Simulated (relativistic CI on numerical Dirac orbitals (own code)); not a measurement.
## No3+: 6p photoemission

Computed with this model: Dirac-Coulomb-Breit CI, orbitals from a KLI potential per configuration, model QED (radiative potential, 1s self-energy scaled to tabulated hydrogen-like ionisation energies), valence Slater integrals scaled by 0.7, multiplet model of photoemission in the sudden approximation; configurations [Rn] 5f13 → [Xe] 4f14 5d10 5f13 6s2 6p5; 300 K; Lorentzian 0.56 eV and Gaussian 0.5 eV FWHM. Energies are those of the free ion, without screening or charge transfer. The energies are binding energies and can lie tens of eV above those of solids. S is read from ⟨S²⟩ = S(S + 1).

Field parameters in Wybourne normalisation; cubic f-shell fields have B⁴₄ = √(5/14) B⁴₀ and B⁶₄ = −√(7/2) B⁶₀. The field is a parameter set, without covalency.

free ion: ground-state S = 0.50, centroid 62.28 eV. Peaks (eV, height): 55.8 (100), 57.1 (25), 74.7 (52).

Oh, B40 = -6850, B60 = 1460 cm⁻¹: ground-state S = 0.50, centroid 62.28 eV. Peaks (eV, height): 55.8 (100), 57.3 (18), 74.7 (51).

Strongest unbroadened transitions for Oh, B40 = -6850, B60 = 1460 cm⁻¹:

| Energy (eV) | Relative strength |
| --- | --- |
| 55.82 | 100.0 |
| 55.83 | 62.9 |
| 55.89 | 71.6 |
| 56.10 | 2.1 |
| 56.13 | 2.0 |
| 56.17 | 0.9 |
| 57.39 | 27.1 |
| 57.48 | 4.1 |
| 57.90 | 0.1 |
| 57.98 | 1.1 |
| 58.98 | 1.2 |
| 59.10 | 0.3 |
| 59.11 | 0.6 |
| 59.17 | 0.3 |
| 74.51 | 34.2 |
| 74.68 | 68.8 |
| 75.02 | 33.8 |
| 76.42 | 0.1 |
